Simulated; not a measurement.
The numbers below are computed, except where a source is named.
The darmstadtium ion Ds+ is in [Rn] 5f14 6d7 7s2. Level of theory: scalar-relativistic Kohn-Sham, r2SCAN, spin-polarised, spherical densities, finite nucleus; meta-GGA in the generalised Kohn-Sham scheme; Fermi nuclear charge, rms radius of each element as measured or else 0.836 A^(1/3) + 0.57 fm (a radial shooting solver on a logarithmic mesh with Libxc functionals). Open shells are filled with parallel spins first. One electron is removed from 6d, 6p, 5f, 7s in turn, with full relaxation. Which removal costs least, and what does each cost?

Answer. 7s 20.065 eV; 6d 20.350 eV; 6p 71.093 eV; 5f 77.811 eV. The 7s electron leaves first.

Run times: 5 timed runs behind this took 0.45 to 0.5 s of wall time each (median 0.48 s), on one thread (processor not recorded).
